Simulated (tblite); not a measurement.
Species: C₂H₁₃Si₄ (doublet state).
Numbering: `[CH2:1][CH2:2][SiH2:3][SiH2:4][SiH2:5][SiH3:6]` (hydrogens: H7, H8 on C1; H9, H10 on C2; H11, H12 on Si3; H13, H14 on Si4; H15, H16 on Si5; H17, H18, H19 on Si6)

Cartesian coordinates in Å at the GFN2-xTB level; atoms count from 1:
```
atom  x, y, z in Å
C1    -2.557    0.538    0.961
C2    -2.567    0.922   -0.436
Si3   -1.794   -0.542   -1.469
Si4    0.400   -0.873   -0.807
Si5    1.459    0.634    0.617
Si6    3.737    0.375    0.935
H7    -3.328   -0.094    1.357
H8    -1.714    0.760    1.586
H9    -1.980    1.821   -0.617
H10   -3.577    1.075   -0.812
H11   -2.698   -1.678   -1.240
H12   -1.964   -0.205   -2.895
H13    0.524   -2.222   -0.226
H14    1.212   -0.975   -2.036
H15    1.178    1.999    0.131
H16    0.799    0.613    1.935
H17    4.038   -0.790    1.772
H18    4.393    1.519    1.576
H19    4.429    0.163   -0.339
```

Computed with GFN2-xTB (tblite): harmonic, unscaled wavenumbers at the GFN2-xTB geometry, gas phase. This tight-binding method is rough: wavenumbers can miss measured ones by several per cent, in bad cases by 10 to 20. Modes of hydrogen on silicon can be 10 to 20 % off. One conformer, not necessarily the lowest. Open shells enter through the occupations alone, without spin polarisation, and single modes of such species can be off by tens of per cent. The optimisation stopped once no atom felt more than 0.01 eV/Å.

Lowest wavenumbers of the output (negative numbers stand for imaginary wavenumbers):
```
mode    cm-1
  1     -30.1
  2      14.0
  3      22.5
  4      59.7
  5      83.0
  6      95.0
  7     138.5
  8     209.8
```

Problem. Is this structure a minimum?

Solution. Not by this Hessian. 1 mode is imaginary beyond 20i (30i cm⁻¹), so at this level the point lies at or near a first-order saddle. The curvature is small, so loose convergence or finite differences may be the whole cause.

Problem. Which atoms move in the imaginary mode?

Solution. 30i: Si5 (silicon bonded to 2 Si and 2 H) 32 %, C1 (carbon bonded to C and 2 H) 16 %. These are shares of the mass-weighted motion.

Problem. What is the remedy?

Solution. Step along that mode in both directions, optimise again with tighter thresholds and repeat the frequencies. The zero-point energy of this point (76.7 kcal/mol) counts the 50 real modes alone, and thermal corrections from it aren't those of a minimum.

Run time: the GFN2-xTB harmonic vibrations run behind this (19 atoms in its input) needed 1.6 s of wall time on one thread of Arm Neoverse N1, with a peak memory of 0.18 GiB. The host was shared with other jobs.
